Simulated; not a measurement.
Two members of one family (Series InEt2X), computed with an electronic-structure code in the gas phase; def2 core potentials for In, no spin–orbit coupling. Binding counts from free atoms in the multiplicity of their measured ground term, without zero-point energy. A dash marks a value that wasn't run or was left out as unsound. The structures are stationary points that may keep the symmetry of their start. Remarks come from the PBE and PBE0 runs and from stability tests at other levels; not every state was tested. HOMO above LUMO (over both spins in singlets and doublets, within one spin in higher multiplets; at PBE or PBE0), or a gap under 0.15 eV within one spin, warns that the state may not be the lowest or that an electron is smeared out.

First: InEt2Br (singlet, charge 0, PBE0-D4/def2-SVP geometry).

```xyz
16

In   -0.024   -0.038    0.005
C     1.000    0.490    1.842
C     0.443   -0.190    3.085
H     0.979    1.589    1.928
H     2.055    0.216    1.673
H     1.048    0.048    3.975
H    -0.590    0.125    3.299
H     0.424   -1.286    2.978
C    -0.349    0.729   -1.995
C    -0.720   -0.334   -3.019
H     0.556    1.287   -2.288
H    -1.151    1.481   -1.888
H    -0.954    0.118   -3.998
H     0.098   -1.054   -3.181
H    -1.597   -0.919   -2.703
Br   -1.219   -2.261    0.287
```

```json
{"level": "PBE-D4/def2-SVP", "HOMO (eV)": "-5.82", "LUMO (eV)": "-1.88", "gap (eV)": "3.93", "vertical IE (eV)": "–", "vertical triplet (eV)": "–", "binding per atom (eV)": "3.80"}
{"level": "PBE-D4/def2-TZVP", "HOMO (eV)": "-5.94", "LUMO (eV)": "-1.99", "gap (eV)": "3.95", "vertical IE (eV)": "8.40", "vertical triplet (eV)": "3.93", "binding per atom (eV)": "3.78"}
{"level": "r2SCAN-D4/def2-TZVP", "HOMO (eV)": "-6.17", "LUMO (eV)": "-1.76", "gap (eV)": "4.40", "vertical IE (eV)": "–", "vertical triplet (eV)": "3.97", "binding per atom (eV)": "3.74"}
{"level": "PBE0-D4/def2-SVP", "HOMO (eV)": "-6.99", "LUMO (eV)": "-1.20", "gap (eV)": "5.79", "vertical IE (eV)": "–", "vertical triplet (eV)": "–", "binding per atom (eV)": "3.77"}
{"level": "PBE0-D4/def2-TZVP", "HOMO (eV)": "-7.05", "LUMO (eV)": "-1.28", "gap (eV)": "5.77", "vertical IE (eV)": "8.73", "vertical triplet (eV)": "4.25", "binding per atom (eV)": "3.74"}
```

Second: InEt2(NMe2) (singlet, charge 0, PBE0-D4/def2-SVP geometry).

| atom | x (Å) | y (Å) | z (Å) |
| --- | --- | --- | --- |
| In1 | 0.538 | -0.110 | 0.354 |
| C2 | 1.498 | -1.991 | -0.170 |
| C3 | 0.700 | -3.221 | 0.254 |
| H4 | 2.506 | -2.004 | 0.276 |
| H5 | 1.641 | -1.979 | -1.263 |
| H6 | 1.198 | -4.158 | -0.051 |
| H7 | 0.566 | -3.274 | 1.347 |
| H8 | -0.308 | -3.235 | -0.191 |
| C9 | 0.926 | 1.499 | 1.768 |
| C10 | 1.357 | 2.805 | 1.106 |
| H11 | 1.685 | 1.155 | 2.487 |
| H12 | -0.005 | 1.644 | 2.342 |
| H13 | 1.514 | 3.607 | 1.848 |
| H14 | 2.302 | 2.697 | 0.551 |
| H15 | 0.606 | 3.174 | 0.389 |
| N16 | -1.153 | 0.233 | -0.762 |
| C17 | -2.019 | 1.359 | -0.561 |
| C18 | -1.589 | -0.628 | -1.822 |
| H19 | -2.093 | 2.006 | -1.463 |
| H20 | -1.662 | 1.994 | 0.265 |
| H21 | -3.058 | 1.055 | -0.313 |
| H22 | -0.899 | -1.476 | -1.957 |
| H23 | -2.599 | -1.053 | -1.637 |
| H24 | -1.651 | -0.100 | -2.799 |

Problem. Estimate how these quantities change from the first to the second (second minus first).

Solution. 
```csv
level,Δ HOMO (eV),Δ LUMO (eV),Δ gap (eV),Δ vertical IE (eV),Δ vertical triplet (eV),Δ binding per atom (eV)
PBE-D4/def2-SVP,1.50,0.64,-0.87,–,–,0.11
PBE-D4/def2-TZVP,1.53,0.60,-0.93,-1.20,-0.58,0.11
r2SCAN-D4/def2-TZVP,1.58,0.62,-0.97,–,-0.72,0.08
PBE0-D4/def2-SVP,1.52,0.63,-0.89,–,–,0.10
PBE0-D4/def2-TZVP,1.51,0.57,-0.94,-1.54,-0.86,0.09
```

Remarks: gap within one spin near zero at PBE or PBE0 (+1 doublet), gap within one spin near zero at PBE or PBE0 (triplet).

Wall-clock times with 16 to 24 atoms in the input: PBE-D4/def2-SVP single point (2 runs), 2.2 to 2.9 s each on 2 to 4 threads; PBE-D4/def2-TZVP single point (7 runs), 1.7 to 9 s each on 2 to 4 threads, plus one NVIDIA H100 GPU for 3 of the runs; PBE0-D4/def2-SVP single point (2 runs), 2.9 to 4.8 s each on 2 to 4 threads; r2SCAN-D4/def2-TZVP single point (4 runs), 2.2 to 14 s each on 2 to 4 threads, plus one NVIDIA H100 GPU for 2 of the runs; PBE0-D4/def2-TZVP single point (7 runs), 1.7 to 25 s each on 2 to 4 threads, plus one NVIDIA H100 GPU for 3 of the runs; PBE0-D4/def2-SVP relaxation (2 runs), 53 s to 1.7 min each on 2 to 4 threads. They ran on 2 to 4 threads of AMD EPYC 7R13 or Intel Xeon 6975P-C, plus one NVIDIA H100 GPU for 8 of the runs. Launch command of the longest: `dft run in.yaml --threads 2 --pin off --events-out ev --progress --plain --max-ram 22528MiB --backend cpu`. The times give a sense of scale, and aren't a controlled comparison. The hosts and some GPUs were shared, and the program was a development build.
